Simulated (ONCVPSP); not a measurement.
**How hard is this copper (Cu) ONCV potential?**

- Element: copper
- Generator: ONCVPSP 4.0.1
- Type: optimised norm-conserving Vanderbilt (ONCV)
- Functional: PBEsol
- Relativity: scalar-relativistic
- Frozen core: [Ne]
- Valence charge: 19
- Reference configuration: 3s2 3p6 3d10 4s1
- Partial waves: 3s+4s: rc 1.30 bohr, ncon 4, nbas 8, qcut 7.4 1/bohr, 3 projectors, debl 1.7 Ha; 3p: rc 0.80 bohr, ncon 4, nbas 8, qcut 11.4 1/bohr, 2 projectors, debl 2.1 Ha; 3d: rc 0.80 bohr, ncon 5, nbas 10, qcut 19.9 1/bohr, local
- Local potential: the d channel
- Core correction: Teter function fitted to the true core (icmod 2), fcfact 0.45

In the p channel the program set the typed energies aside and used -2.646, 0.250 Ha.

Q: For each optimised wave give the share of its norm inside rc, the residual kinetic energy above qcut (Ha) and the cutoffs (Ha) for errors of 10, 1, 0.1 and 0.01 mHa per electron.

A:

```
         wave  norm inside rc  residual KE  10 mHa  1 mHa  0.1 mHa     0.01 mHa
           3s           0.969      2.8e-05    12.8   16.3     19.6         83.1
           4s           0.042      5.5e-05     8.7   12.5     24.0         79.2
s projector 3           0.081      2.0e-04    10.3   14.6     30.7         79.9
           3p           0.627      3.3e-04    33.7   42.5    186.2        318.6
p projector 2           0.032      3.0e-05    24.9   34.5     43.2        107.6
           3d           0.451      3.4e-05   125.0  152.6    176.1  not reached
```

The occupied waves need 153 Ha and 186 Ha for 1 and 0.1 mHa. 3 of 4 tests not solved or not reliable.

Cost: the ONCVPSP run behind this needed 3.3 s (wall time) on one thread (processor not recorded).
